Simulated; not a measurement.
Reaction (ligand exchange at the Si–N bond): `[SiH3]NB[SeH]` + `COB(O)S` → `COB(S)O[SiH3]` + `NB[SeH]`

Computed with an electronic-structure code on PBE0-D4/def2-TZVP structures; ΔE is electronic, products minus reactants. CCSD(T)/CBS adds triple-zeta CCSD(T) − MP2 to the extrapolated MP2 energy (def2 sets, frozen cores). This one scheme is used for every species. DFT in def2-TZVPP. For Se outer-core shells are correlated without core-valence functions, which leaves a few kJ/mol of doubt a bond. Scalar relativity is left out up to krypton. One conformer a species, not always the lowest.

```csv
level,ΔE (kJ/mol)
r2SCAN-D4,-44.3
B2PLYP,-45.5
PBE0,-40.6
CCSD(T)/def2-TZVPP,-41.9
```

Problem. What does CCSD(T)/CBS give? (An estimate is asked.)

Solution. The program gave: -42.9 kJ/mol. The listed levels differ from it by -1.4, -2.6, 2.3, 1.0 kJ/mol.

Largest T1 diagnostic among the species: 0.012.

In def2-TZVPP, CCSD(T) changes the Hartree–Fock value by +11.0 kJ/mol (the triples alone add +1.5 kJ/mol) and MP2 changes it by +11.2 kJ/mol.

CCSD(T)/CBS has its own doubt, a few kJ/mol and more with outer-core shells, so smaller differences from it don't rank the levels.

Wall-clock times of runs on species here (7 to 13 atoms): PBE0-D4/def2-TZVPP single point (4 runs), 2.6 to 4.3 s each on 2 to 4 threads, plus one NVIDIA H100 GPU for one of the runs; PBE0-D4/def2-TZVP vibrational analysis, 86 s on 2 threads. They ran on AMD EPYC 7R13 or Arm Neoverse V1. The hosts and some GPUs were shared, and the program was a development build.
